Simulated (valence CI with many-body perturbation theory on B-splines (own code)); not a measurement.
Values are calculated unless marked as measured or tabulated.
**Sensitivity of CI+MBPT for Bh III**

Method: valence CI with perturbative core correlation (CI+MBPT): five valence electrons over a frozen Dirac-Fock core [Rn] 5f14, radial functions for each j: 6 s, 6 p, 5 d, 5 f, 1 g, with the one-electron correlation potential Σ1 (screened to all orders), the two-electron term Σ2, the three-electron term Σ3, Breit, model QED; selected single and double excitations, second order for the rest (own B-spline code, finite nucleus).

No measured spectrum was set against this ion. As an estimate, terms of the open shell hold to 2 to 4 % of their energy, and close levels can change places; different configurations can be misplaced against each other by 1,000 to 8,000 cm⁻¹. Among the levels kept, up to 1800 cm⁻¹ of a level comes from second order outside the variational space, and about a tenth of that is noise between levels of different J, which matters for small intervals. Only levels of the ground parity were solved; by the run's estimate the other parity begins above the list, which can be wrong where configurations are misplaced.

The reference run has the lowest level 6d⁴7s ⁶D_1/2 [a] and an ionisation energy of 26.5400 eV. Its largest variational space holds 10000 state functions.

Names give the largest LS component (configuration and term), which can be under half, so a name can repeat, a term be missing and a line seem to break the LS rules; names also repeat where a configuration has a term twice. Letters in brackets count levels of one name in rising energy.

Changed runs:
A. size limit of the variational space 10000 → 1500; scale of Σ1 1 → 0; scale of Σ2 1 → 0; three-electron term on → off; second order for the rest on → off
B. correlating orbitals by l 3 3 3 3 1 → 5 2 5 1 1; logarithmic knot step 0.27 → 0.4
C. selection threshold (hartree) 2e-08 → 1e-05
D. factor on the speed of light 1 → 0.9 (bad on purpose)

Excitation energies of the reference run in cm⁻¹, and shifts in cm⁻¹:

| Level | Reference | A | B | C |
| --- | --- | --- | --- | --- |
| 6d⁴7s ⁶D_3/2 | 6467 |  | -22 | +33 |
| 6d³7s² ⁴F_3/2 | 7776 |  | +80 | +17 |
| 6d⁴7s ⁶D_5/2 | 11630 | +1421 | -57 | +68 |
| 6d⁴7s ⁶D_7/2 | 14641 | +1429 | -39 | +59 |
| 6d³7s² ⁴F_5/2 [a] | 15550 |  | +2.4 | +38 |
| 6d⁴7s ⁶D_1/2 [b] | 15841 | -1630 | +20 | +37 |
| 6d⁴7s ⁶D_9/2 | 16254 | +1287 | -4.3 | +62 |
| 6d³7s² ⁴P_3/2 | 18004 | -1150 | +19 | +50 |
| 6d³7s² ⁴F_5/2 [b] | 18235 |  | +13 | +39 |
| 6d⁴7s ⁴H_7/2 | 22251 |  | +73 | +59 |
| 6d³7s² ⁴F_7/2 | 22553 |  | +86 | -12 |
| 6d⁴7s ⁴G_5/2 [a] | 23034 | +3581 | +47 | +10 |
| Ionisation energy (eV) | 26.5400 | -1.0445 | -0.0050 | +0.00046 |

A blank means that the level has no clear partner in that run.

Run D ends with another lowest level, 6d³7s² ⁴F_3/2 [a], and an ionisation energy of 28.0128 eV.

Cost: 5 timed runs behind this took 1.9 to 3.5 min of wall time each (median 2.5 min), on one thread of Arm Neoverse N1. The hosts were shared with other jobs.
